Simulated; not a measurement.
Molecule: COSi, net charge 0, triplet state. SMILES: [Si]=C=O
Geometry: optimised at B3LYP-D3(BJ)/def2-TZVP.

Computed values are from the program. Correlated levels leave the core frozen; radicals and triplets are spin-unrestricted; no spin-orbit term is included. Non-relativistic. CBS marks a two-point X^-3 extrapolation of the correlation energy; Hartree-Fock from the larger set. The bracket is a focal-point correction in the basis named.

Question: What is the total energy at CCSD(T)/CBS(cc-pV(T+d)Z,cc-pV(Q+d)Z)?

Answer: -402.1973 Eh.

Question: What is the T1 diagnostic at CCSD/cc-pV(Q+d)Z?

Answer: 0.024.

Question: What is the highest harmonic wavenumber at B3LYP-D3(BJ)/def2-TZVP?

Answer: 1958 cm⁻¹.

Question: What is the atomisation energy De at CCSD(T)/CBS(cc-pV(T+d)Z,cc-pV(Q+d)Z)?

Answer: 1219.4 kJ/mol.

Question: What is the dipole moment at CCSD(T)/aug-cc-pV(D+d)Z?

Answer: 0.29 D.
